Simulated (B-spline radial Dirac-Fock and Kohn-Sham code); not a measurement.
## Electron momentum distribution of Ac⁹⁺: Compton profiles

System: the Ac⁹⁺ ion in the configuration [Xe] 4f14 5d10 6s2.

Method: the impulse approximation on relativistic Hartree-Fock (Dirac-Fock) wave functions, averaged over the configuration. Computed with an atomic code on a B-spline grid. pz is in atomic units of momentum; subshell profiles are per electron, for a selection of subshells; open shells are spread over both j values by their weights.

```tsv
pz	J total	J 1s1/2	J 2s1/2	J 4p3/2	J 6s1/2
0.74	6.355	0.00782	0.0279	0.0840	0.239
0.99	6.049	0.00782	0.0279	0.0838	0.139
1.3	5.728	0.00782	0.0278	0.0835	0.0742
1.8	5.230	0.00781	0.0277	0.0821	0.0572
2.3	4.614	0.00781	0.0275	0.0793	0.0506
3.1	3.602	0.00780	0.0271	0.0716	0.0205
4.1	2.796	0.00778	0.0265	0.0568	0.00709
5.5	2.227	0.00775	0.0254	0.0338	0.00600
7.3	1.664	0.00770	0.0235	0.0137	0.00200
9.8	1.070	0.00760	0.0205	0.00618	0.000773
13	0.6586	0.00744	0.0163	0.00570	0.000558
17	0.4026	0.00719	0.0114	0.00311	0.000146
23	0.2155	0.00672	0.00574	0.000679	7.16e-05
```

Question: What is the peak value J(0), and which subshell contributes most to it?

Answer: J(0) = 7.022. The 6s1/2 subshell gives the largest part, 15 %.

Mean momentum ⟨p⟩ by subshell (a.u.): 1s1/2 105, 2s1/2 37.2, 2p1/2 48.4, 2p3/2 39.7, 3s1/2 18.5, 3p1/2 22.1, 3p3/2 19.5, 3d3/2 23.4, 3d5/2 22.6, 4s1/2 9.85, 4p1/2 11.1, 4p3/2 10.0, 4d3/2 11.2, 4d5/2 10.9, 4f5/2 11.8, 4f7/2 11.6, 5s1/2 4.78, 5p1/2 5.12, 5p3/2 4.64, 5d3/2 4.73, 5d5/2 4.58, 6s1/2 2.38.
